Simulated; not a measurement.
Relaxation of Nb(CH2)(SMe)3 (C4H11NbS3) with RKS PBE-D4/def2-SVP.

```sh
$ dft run in.yaml --threads 2 --pin off --events-out ev --progress --plain --max-ram 32768MiB --backend cuda --devices 0, --max-vram 18GiB
```

```yaml
crystal:
  periodic: [false, false, false]
  atoms:
    - {symbol: Nb, position_ang: [0.470810, -0.321570, 0.540420]}
    - {symbol: C, position_ang: [-0.148250, 0.765390, 2.084540]}
    - {symbol: H, position_ang: [0.536680, 1.342400, 2.719550]}
    - {symbol: H, position_ang: [-1.168750, 0.891200, 2.463100]}
    - {symbol: S, position_ang: [2.772170, -0.961810, 0.608580]}
    - {symbol: C, position_ang: [2.629340, -2.003970, -0.881650]}
    - {symbol: H, position_ang: [1.879650, -2.781450, -0.723410]}
    - {symbol: H, position_ang: [3.600990, -2.463360, -1.046640]}
    - {symbol: H, position_ang: [2.372260, -1.374510, -1.736360]}
    - {symbol: S, position_ang: [0.259510, 1.228370, -1.289530]}
    - {symbol: C, position_ang: [-0.083240, 2.897670, -0.657280]}
    - {symbol: H, position_ang: [-0.978940, 2.863270, -0.041840]}
    - {symbol: H, position_ang: [-0.232830, 3.547020, -1.515380]}
    - {symbol: H, position_ang: [0.773820, 3.228970, -0.075610]}
    - {symbol: S, position_ang: [-1.031300, -2.075580, -0.093290]}
    - {symbol: C, position_ang: [-2.677440, -1.300610, -0.085450]}
    - {symbol: H, position_ang: [-2.955280, -1.061950, 0.939860]}
    - {symbol: H, position_ang: [-3.375270, -2.018940, -0.508220]}
    - {symbol: H, position_ang: [-2.643920, -0.400540, -0.701390]}
basis:
  gaussian: {orbitals: def2-SVP}
hamiltonian: {xc: pbe, dispersion: d4}
scf: {lower_state_search: "off"}
output: {orbitals: {seedname: orbitals}}
relax: {f_tol: 0.02, max_steps: 100}
```

Run time 30 s (2 threads of AMD EPYC 7R13 on a shared host and a share (18 GiB) of an NVIDIA H100 80GB HBM3), peak host memory 0.84 GiB.

Positions (Å) and forces (eV/Å) at steps 1, 2, 3, 4, 5, 6, 7, 8, 9, 10, 11, 12, 13, 14, 15 of 21:

```xyz
19
step=1 energy=-38354.0497 eV
Nb    0.471   -0.322    0.540   -0.426    0.826    0.549
C    -0.148    0.765    2.085    0.453   -0.965   -1.258
H     0.537    1.342    2.720    0.594    0.208    0.109
H    -1.169    0.891    2.463   -0.611   -0.092   -0.025
S     2.772   -0.962    0.609   -0.357    0.383    0.540
C     2.629   -2.004   -0.882   -0.129    0.216    0.193
H     1.880   -2.781   -0.723   -0.287   -0.446   -0.121
H     3.601   -2.463   -1.047    0.562   -0.317   -0.151
H     2.372   -1.375   -1.736   -0.096    0.159   -0.516
S     0.260    1.228   -1.290    0.007   -0.813    0.352
C    -0.083    2.898   -0.657    0.113   -0.462   -0.094
H    -0.979    2.863   -0.042   -0.456    0.108    0.386
H    -0.233    3.547   -1.515   -0.094    0.508   -0.514
H     0.774    3.229   -0.076    0.401    0.329    0.367
S    -1.031   -2.076   -0.093    0.743    0.068    0.173
C    -2.677   -1.301   -0.085    0.453    0.030    0.050
H    -2.955   -1.062    0.940   -0.295    0.179    0.489
H    -3.375   -2.019   -0.508   -0.463   -0.396   -0.238
H    -2.644   -0.401   -0.701   -0.111    0.476   -0.292
19
step=2 energy=-38354.2136 eV
Nb    0.420   -0.347    0.584    0.090   -0.128    0.091
C    -0.164    0.677    2.097   -0.031    0.994    0.233
H     0.543    1.422    2.576   -0.145   -0.544   -0.212
H    -1.218    0.913    2.385    0.121   -0.277    0.045
S     2.669   -1.033    0.639    0.191   -0.071    0.074
C     2.695   -2.037   -0.914   -0.106   -0.080    0.021
H     1.963   -2.871   -0.874    0.069    0.093    0.001
H     3.710   -2.461   -1.013    0.090   -0.027    0.036
H     2.493   -1.402   -1.795   -0.028    0.075   -0.049
S     0.144    1.182   -1.170   -0.073    0.119   -0.265
C    -0.102    2.918   -0.630   -0.056   -0.209    0.069
H    -0.994    2.980    0.017   -0.035    0.034    0.033
H    -0.241    3.540   -1.530   -0.025    0.086   -0.117
H     0.783    3.267   -0.075    0.136    0.065    0.083
S    -1.030   -2.092    0.002   -0.002   -0.185   -0.036
C    -2.670   -1.276   -0.060    0.006   -0.001    0.040
H    -3.003   -0.999    0.955   -0.062    0.045    0.090
H    -3.378   -2.001   -0.491   -0.144   -0.115   -0.060
H    -2.622   -0.382   -0.704    0.005    0.128   -0.077
19
step=3 energy=-38354.2235 eV
Nb    0.414   -0.333    0.553   -0.045    0.164   -0.125
C    -0.161    0.754    2.025   -0.744    0.228    1.273
H     0.577    1.393    2.600   -0.246   -0.313   -0.410
H    -1.201    0.784    2.524    1.012    0.004   -0.651
S     2.669   -1.027    0.656    0.096   -0.030    0.019
C     2.716   -2.028   -0.901   -0.013   -0.053   -0.053
H     1.983   -2.860   -0.875    0.065    0.080    0.003
H     3.735   -2.456   -0.982   -0.038    0.026    0.031
H     2.528   -1.388   -1.787    0.009    0.005    0.041
S     0.117    1.178   -1.223    0.001    0.058   -0.136
C    -0.099    2.910   -0.649   -0.038   -0.025    0.005
H    -0.983    2.978    0.015    0.051   -0.010   -0.019
H    -0.245    3.550   -1.541    0.008   -0.002    0.020
H     0.802    3.245   -0.100   -0.009   -0.012   -0.014
S    -1.053   -2.081   -0.006   -0.048   -0.168    0.049
C    -2.699   -1.267   -0.062   -0.068    0.049   -0.020
H    -3.029   -0.978    0.954    0.003    0.002   -0.031
H    -3.414   -2.000   -0.483    0.003   -0.001    0.009
H    -2.657   -0.375   -0.718    0.000   -0.002    0.011
19
step=4 energy=-38354.2723 eV
Nb    0.352   -0.322    0.490    0.183   -0.175    0.466
C    -0.146    0.706    2.044   -0.117   -0.122   -0.278
H     0.703    1.266    2.511   -0.186    0.008   -0.043
H    -1.149    0.800    2.521    0.269    0.058    0.083
S     2.610   -1.009    0.685   -0.102   -0.028   -0.057
C     2.750   -1.979   -0.886    0.037    0.010    0.025
H     2.016   -2.807   -0.914    0.023    0.025   -0.014
H     3.772   -2.406   -0.908   -0.015    0.000   -0.011
H     2.617   -1.320   -1.766    0.011    0.001    0.002
S     0.102    1.181   -1.302   -0.041    0.127    0.031
C    -0.087    2.890   -0.653   -0.046    0.114   -0.116
H    -0.941    2.938    0.048    0.029   -0.021   -0.018
H    -0.270    3.564   -1.514   -0.003    0.010    0.011
H     0.835    3.214   -0.134    0.005   -0.064   -0.012
S    -1.132   -2.119    0.120   -0.054    0.121   -0.090
C    -2.760   -1.262   -0.056    0.013   -0.088    0.027
H    -3.123   -0.915    0.931    0.000    0.006   -0.015
H    -3.468   -2.012   -0.460   -0.022    0.048   -0.005
H    -2.681   -0.407   -0.757    0.016   -0.029    0.013
19
step=5 energy=-38354.3079 eV
Nb    0.312   -0.380    0.566    0.010    0.084   -0.107
C    -0.166    0.681    2.094    0.167   -0.019    0.007
H     0.706    1.330    2.391   -0.241   -0.169   -0.033
H    -1.082    0.773    2.707    0.057    0.123    0.065
S     2.571   -1.057    0.726    0.031   -0.013   -0.072
C     2.781   -1.933   -0.895   -0.077    0.007    0.053
H     2.040   -2.752   -0.999    0.067    0.055   -0.034
H     3.799   -2.367   -0.895   -0.018   -0.007    0.011
H     2.690   -1.227   -1.745   -0.011   -0.002    0.082
S     0.066    1.125   -1.235   -0.044    0.039   -0.027
C    -0.064    2.875   -0.685    0.014   -0.048    0.079
H    -0.893    2.977    0.042    0.033    0.006   -0.041
H    -0.251    3.515   -1.571    0.000   -0.053    0.005
H     0.884    3.186   -0.206   -0.012    0.005   -0.018
S    -1.185   -2.143    0.092   -0.057   -0.023    0.042
C    -2.807   -1.271   -0.068    0.066    0.049   -0.003
H    -3.162   -0.926    0.922    0.002   -0.008   -0.031
H    -3.534   -1.996   -0.485    0.028   -0.015    0.008
H    -2.706   -0.410   -0.758   -0.016   -0.012    0.013
19
step=6 energy=-38354.3166 eV
Nb    0.302   -0.403    0.579    0.024    0.053   -0.029
C    -0.168    0.657    2.109   -0.137    0.085    0.004
H     0.709    1.303    2.385   -0.113   -0.119   -0.016
H    -1.092    0.827    2.703    0.206    0.003   -0.007
S     2.562   -1.071    0.746   -0.002   -0.004   -0.075
C     2.776   -1.901   -0.897   -0.045    0.035    0.026
H     2.022   -2.700   -1.043    0.044    0.040   -0.021
H     3.785   -2.357   -0.896   -0.002   -0.015   -0.001
H     2.713   -1.161   -1.721   -0.004   -0.028    0.073
S     0.038    1.098   -1.227   -0.006    0.014    0.001
C    -0.053    2.854   -0.690    0.024   -0.070    0.058
H    -0.864    2.975    0.053    0.018    0.011   -0.023
H    -0.252    3.484   -1.580   -0.003   -0.028    0.003
H     0.910    3.156   -0.237   -0.015    0.006   -0.015
S    -1.198   -2.167    0.109   -0.017    0.013    0.030
C    -2.804   -1.272   -0.067    0.039    0.015   -0.007
H    -3.160   -0.914    0.917   -0.009    0.000   -0.007
H    -3.537   -1.990   -0.481    0.008   -0.015    0.005
H    -2.688   -0.418   -0.763   -0.011    0.004    0.001
19
step=7 energy=-38354.3233 eV
Nb    0.257   -0.421    0.580   -0.010    0.044    0.041
C    -0.184    0.636    2.120   -0.322    0.025    0.260
H     0.736    1.246    2.343   -0.131   -0.074   -0.058
H    -1.042    0.797    2.825    0.425   -0.025   -0.278
S     2.519   -1.073    0.781   -0.028   -0.029   -0.152
C     2.786   -1.834   -0.891   -0.093    0.077   -0.121
H     2.000   -2.589   -1.132    0.191    0.190    0.051
H     3.772   -2.340   -0.853   -0.083    0.012   -0.033
H     2.807   -1.039   -1.675   -0.011   -0.230    0.226
S    -0.013    1.053   -1.248    0.054    0.041    0.093
C    -0.029    2.815   -0.718    0.032   -0.022    0.053
H    -0.798    2.967    0.066    0.077   -0.014   -0.076
H    -0.260    3.435   -1.607    0.005    0.008    0.032
H     0.969    3.100   -0.322   -0.122   -0.041   -0.052
S    -1.247   -2.199    0.165   -0.007    0.087    0.020
C    -2.827   -1.266   -0.069    0.022   -0.004   -0.009
H    -3.194   -0.866    0.896    0.017   -0.010   -0.031
H    -3.567   -1.986   -0.468   -0.007    0.005   -0.001
H    -2.684   -0.438   -0.794   -0.008   -0.039    0.036
19
step=8 energy=-38354.3345 eV
Nb    0.254   -0.423    0.587   -0.030    0.080    0.026
C    -0.189    0.632    2.127   -0.033   -0.019    0.007
H     0.733    1.241    2.330   -0.072   -0.060   -0.049
H    -1.028    0.809    2.829    0.093    0.019   -0.018
S     2.516   -1.072    0.778    0.023   -0.044   -0.107
C     2.791   -1.828   -0.893   -0.080    0.064   -0.027
H     1.998   -2.565   -1.146    0.100    0.099    0.029
H     3.766   -2.351   -0.853   -0.041    0.007   -0.007
H     2.829   -1.031   -1.668   -0.004   -0.115    0.115
S     0.002    1.055   -1.237    0.021    0.032    0.045
C    -0.020    2.820   -0.719    0.020   -0.044    0.035
H    -0.783    2.973    0.068    0.036   -0.006   -0.036
H    -0.258    3.435   -1.608    0.000    0.002    0.011
H     0.978    3.110   -0.332   -0.056   -0.019   -0.024
S    -1.255   -2.194    0.177   -0.030    0.037    0.002
C    -2.843   -1.277   -0.070    0.046    0.001   -0.003
H    -3.212   -0.871    0.891    0.010   -0.005   -0.016
H    -3.577   -2.006   -0.462   -0.002   -0.004   -0.002
H    -2.704   -0.456   -0.801   -0.004   -0.023    0.020
19
step=9 energy=-38354.3408 eV
Nb    0.244   -0.423    0.584    0.040    0.042    0.055
C    -0.200    0.623    2.126   -0.016   -0.064   -0.070
H     0.733    1.223    2.291    0.028   -0.005   -0.047
H    -1.005    0.817    2.854   -0.030    0.029    0.069
S     2.509   -1.063    0.783    0.002   -0.017   -0.046
C     2.780   -1.816   -0.885   -0.050    0.037   -0.030
H     1.978   -2.538   -1.145    0.050    0.053    0.011
H     3.745   -2.358   -0.846   -0.017    0.000    0.002
H     2.835   -1.020   -1.656   -0.001   -0.062    0.065
S     0.005    1.053   -1.241    0.004    0.027    0.011
C    -0.019    2.814   -0.720    0.014   -0.006    0.026
H    -0.778    2.964    0.070    0.022   -0.005   -0.023
H    -0.262    3.433   -1.605    0.001   -0.004    0.006
H     0.979    3.105   -0.337   -0.033   -0.011   -0.016
S    -1.252   -2.203    0.179   -0.017   -0.001   -0.002
C    -2.833   -1.279   -0.072    0.013    0.011    0.000
H    -3.202   -0.870    0.888    0.003   -0.006   -0.015
H    -3.571   -2.002   -0.466    0.000   -0.002   -0.004
H    -2.688   -0.458   -0.802   -0.013   -0.016    0.009
19
step=10 energy=-38354.3528 eV
Nb    0.216   -0.432    0.592    0.094    0.064    0.105
C    -0.225    0.587    2.139    0.058    0.194    0.165
H     0.747    1.181    2.105   -0.221   -0.157    0.001
H    -0.897    0.857    2.980    0.170   -0.047   -0.187
S     2.488   -1.043    0.814   -0.043    0.037    0.094
C     2.746   -1.763   -0.859    0.062   -0.118   -0.139
H     1.900   -2.411   -1.170    0.055    0.052    0.016
H     3.664   -2.388   -0.814   -0.100    0.063   -0.011
H     2.887   -0.953   -1.603    0.004   -0.044    0.037
S     0.017    1.041   -1.236   -0.028   -0.008   -0.074
C     0.001    2.798   -0.723   -0.002    0.077    0.021
H    -0.740    2.953    0.083   -0.002    0.003   -0.002
H    -0.263    3.418   -1.602    0.002   -0.024    0.009
H     1.006    3.093   -0.365    0.008    0.003    0.000
S    -1.257   -2.229    0.196   -0.017   -0.097   -0.013
C    -2.830   -1.304   -0.089   -0.065    0.033    0.002
H    -3.210   -0.882    0.860    0.008   -0.012   -0.014
H    -3.568   -2.029   -0.482    0.011   -0.010   -0.001
H    -2.681   -0.492   -0.827    0.005   -0.007   -0.006
19
step=11 energy=-38354.3581 eV
Nb    0.212   -0.423    0.600    0.052    0.026    0.037
C    -0.225    0.598    2.144    0.149    0.105    0.059
H     0.760    1.164    2.090   -0.146   -0.095   -0.010
H    -0.861    0.885    2.998    0.016   -0.006   -0.042
S     2.481   -1.041    0.818   -0.013    0.028    0.088
C     2.740   -1.759   -0.856    0.071   -0.135   -0.107
H     1.868   -2.357   -1.194    0.041    0.037    0.012
H     3.623   -2.432   -0.801   -0.111    0.076    0.003
H     2.939   -0.950   -1.587   -0.001   -0.014    0.015
S     0.011    1.050   -1.230   -0.018   -0.033   -0.040
C     0.004    2.808   -0.719   -0.025    0.051   -0.038
H    -0.727    2.968    0.093   -0.016    0.003    0.025
H    -0.272    3.420   -1.600    0.004    0.003    0.012
H     1.013    3.103   -0.378    0.033    0.008    0.013
S    -1.255   -2.230    0.203    0.009   -0.061   -0.006
C    -2.836   -1.324   -0.097   -0.034   -0.006   -0.006
H    -3.221   -0.895    0.846   -0.006   -0.002   -0.008
H    -3.563   -2.064   -0.483    0.000    0.007    0.002
H    -2.691   -0.522   -0.846   -0.004    0.006   -0.010
19
step=12 energy=-38354.3553 eV rejected
Nb    0.229   -0.411    0.619   -0.001   -0.054    0.042
C    -0.179    0.610    2.170   -0.154    0.095   -0.120
H     0.800    1.166    2.093    0.098    0.027   -0.010
H    -0.835    0.971    2.978    0.016   -0.068    0.075
S     2.491   -1.051    0.831   -0.021   -0.013   -0.055
C     2.725   -1.763   -0.857    0.062   -0.096   -0.170
H     1.799   -2.260   -1.237    0.224    0.120    0.088
H     3.534   -2.527   -0.788   -0.201    0.163   -0.035
H     3.032   -0.955   -1.562   -0.071   -0.193    0.145
S     0.000    1.065   -1.212    0.000   -0.004    0.035
C    -0.001    2.830   -0.709    0.009   -0.016    0.007
H    -0.715    2.991    0.120    0.002    0.002   -0.002
H    -0.296    3.439   -1.586   -0.002   -0.001    0.003
H     1.016    3.127   -0.390   -0.009    0.003    0.000
S    -1.239   -2.226    0.212   -0.021    0.060   -0.016
C    -2.845   -1.367   -0.119    0.040   -0.027   -0.007
H    -3.247   -0.926    0.812   -0.001   -0.001    0.000
H    -3.552   -2.134   -0.491    0.022    0.012    0.012
H    -2.716   -0.578   -0.884    0.010   -0.010    0.008
19
step=13 energy=-38354.3620 eV
Nb    0.219   -0.415    0.612    0.025    0.043   -0.007
C    -0.202    0.615    2.155    0.027    0.007    0.019
H     0.781    1.174    2.088   -0.035   -0.025    0.002
H    -0.836    0.913    3.007    0.009    0.007   -0.009
S     2.485   -1.043    0.824   -0.005    0.003    0.010
C     2.729   -1.769   -0.855    0.026   -0.027   -0.026
H     1.835   -2.325   -1.205    0.006    0.015    0.008
H     3.578   -2.478   -0.791   -0.031    0.014    0.001
H     2.972   -0.965   -1.577   -0.001   -0.011    0.006
S    -0.003    1.057   -1.219   -0.003   -0.016   -0.022
C    -0.007    2.820   -0.714   -0.001    0.000    0.013
H    -0.732    2.978    0.105    0.001    0.011    0.006
H    -0.289    3.431   -1.593   -0.004   -0.001   -0.004
H     1.006    3.114   -0.381    0.001    0.007    0.006
S    -1.239   -2.227    0.194   -0.013   -0.016    0.012
C    -2.831   -1.340   -0.114   -0.006   -0.008   -0.004
H    -3.223   -0.909    0.826    0.001   -0.002   -0.007
H    -3.550   -2.090   -0.495    0.002    0.000   -0.001
H    -2.693   -0.541   -0.867    0.001   -0.002   -0.003
19
step=14 energy=-38354.3637 eV
Nb    0.230   -0.392    0.620   -0.021   -0.053   -0.012
C    -0.180    0.636    2.166   -0.036   -0.010   -0.015
H     0.810    1.177    2.086    0.024    0.028    0.002
H    -0.801    0.949    3.022    0.015   -0.004   -0.004
S     2.493   -1.031    0.822    0.015   -0.018   -0.026
C     2.714   -1.778   -0.854    0.000   -0.012   -0.031
H     1.784   -2.270   -1.215    0.087    0.044    0.019
H     3.510   -2.547   -0.775   -0.075    0.060   -0.012
H     3.023   -0.990   -1.572   -0.025   -0.079    0.053
S    -0.007    1.069   -1.219    0.002    0.026    0.046
C    -0.017    2.831   -0.703   -0.003    0.007   -0.015
H    -0.731    2.984    0.128    0.008   -0.007   -0.012
H    -0.316    3.442   -1.577    0.000    0.011    0.005
H     0.999    3.132   -0.383   -0.012   -0.006   -0.004
S    -1.222   -2.216    0.209   -0.024    0.034    0.004
C    -2.828   -1.364   -0.135    0.022   -0.010    0.001
H    -3.237   -0.918    0.791    0.006   -0.005   -0.011
H    -3.530   -2.135   -0.507    0.013    0.005    0.004
H    -2.695   -0.579   -0.905    0.004   -0.011    0.007
19
step=15 energy=-38354.3646 eV
Nb    0.237   -0.395    0.628   -0.019    0.052   -0.012
C    -0.170    0.637    2.172   -0.018   -0.023   -0.004
H     0.816    1.185    2.077    0.019    0.015    0.007
H    -0.782    0.955    3.032    0.008   -0.004    0.000
S     2.499   -1.036    0.825    0.009   -0.017   -0.029
C     2.702   -1.784   -0.853    0.019   -0.038   -0.042
H     1.754   -2.230   -1.227    0.110    0.047    0.027
H     3.461   -2.592   -0.770   -0.099    0.091   -0.019
H     3.055   -1.008   -1.564   -0.038   -0.090    0.066
S    -0.006    1.081   -1.198    0.001    0.001   -0.009
C    -0.025    2.849   -0.701    0.004   -0.029    0.019
H    -0.736    3.005    0.131    0.000   -0.002   -0.003
H    -0.331    3.451   -1.580    0.000   -0.008    0.005
H     0.990    3.159   -0.389   -0.008   -0.003   -0.005
S    -1.215   -2.222    0.227   -0.024    0.027   -0.003
C    -2.818   -1.377   -0.145    0.024   -0.011    0.002
H    -3.237   -0.921    0.772    0.004   -0.005   -0.013
H    -3.515   -2.155   -0.514    0.009    0.009    0.005
H    -2.678   -0.601   -0.923    0.001   -0.010    0.010
```

In the def2 sets Nb takes a core potential; there is no spin–orbit coupling. The restricted singlet is unstable towards broken spin symmetry in Hartree–Fock (as tested in another run); at PBE-D4/def2-SVP this wasn't settled.
